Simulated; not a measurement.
One change: `C[Si@H](F)[C@@H](F)Cl` becomes `C[SiH2]C(F)Cl`.

PBE0-D4/def2-TZVP geometries, multiplicity 1. Each molecule was computed in one conformer, which needn't be the lowest.

```csv
property,`C[Si@H](F)[C@@H](F)Cl`
HOMO–LUMO gap (B3LYP/def2-TZVPP) / eV,7.93
HOMO energy (PBE0/def2-TZVPP) / eV,-8.30
size of the dipole moment (PBE/def2-TZVPP) / D,1.27
size of the dipole moment (ωB97M-V/def2-TZVPP) / D,1.33
HOMO energy (ωB97M-V/def2-TZVPP) / eV,-10.57
HOMO–LUMO gap (PBE/def2-TZVPP) / eV,5.98
```

(1) Give the same properties after the change, and the shifts. (Estimate.)

## Answers

(1) The program gave:
| property | `C[SiH2]C(F)Cl` | shift |
| --- | --- | --- |
| HOMO–LUMO gap (B3LYP/def2-TZVPP) / eV | 7.87 | -0.06 |
| HOMO energy (PBE0/def2-TZVPP) / eV | -8.18 | 0.12 |
| size of the dipole moment (PBE/def2-TZVPP) / D | 1.46 | 0.19 |
| size of the dipole moment (ωB97M-V/def2-TZVPP) / D | 1.61 | 0.28 |
| HOMO energy (ωB97M-V/def2-TZVPP) / eV | -10.45 | 0.12 |
| HOMO–LUMO gap (PBE/def2-TZVPP) / eV | 5.97 | -0.01 |

Dipoles are sizes alone; their direction can turn.

B3LYP here is the variant with VWN-RPA as its local correlation; programs differ in this.

Positive LUMOs are unbound, so they and the gaps depend on the basis.

Wall-clock times of runs on species here (11 atoms): PBE0-D4/def2-TZVPP single point (2 runs), 2.6 to 3.1 s each; wB97M-V/def2-TZVPP single point (2 runs), 9.5 to 10 s each; PBE0-D4/def2-TZVP relaxation (2 runs), 21 to 23 s each. They ran on 4 threads of Arm Neoverse V2 or Intel Xeon Platinum 8581C. The hosts were shared with other jobs. The program was a development build.
